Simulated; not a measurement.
Spin polarisation of the 6d7 shell in neutral meitnerium. Start: [Rn] 5f14 6d(up 3.5, down 3.5) 7s2; electrons of 6d are moved from spin down to spin up, other shells keep equal spins. Method: scalar-relativistic Kohn-Sham, PBEsol, spin-polarised, spherical densities, finite nucleus; Fermi nuclear charge, rms radius of each element as measured or else 0.836 A^(1/3) + 0.57 fm; computed with a radial shooting solver on a logarithmic mesh with Libxc functionals.

moment (Bohr magnetons),E - E(0) (eV),e(6d up) (eV),e(6d down) (eV),7s down minus up (eV),5f down minus up (eV)
0,0.000,-5.932,-5.932,0.000,0.000
0.75,-0.072,-6.118,-5.733,0.294,0.080
1.5,-0.289,-6.290,-5.519,0.590,0.159
2.25,-0.650,-6.449,-5.290,0.888,0.238
3,-1.158,-6.595,-5.044,1.191,0.318

At moment 3 the spin-polarisation energy is -1.158 eV and the 6d exchange splitting 1.551 eV, that is 0.517 eV per Bohr magneton; E = -I m^2/4 would give I = 0.515 eV.

Time and hardware: 5 timed runs behind this needed 0.49 to 0.5 s of wall time each (median 0.49 s), on one thread (processor not recorded).
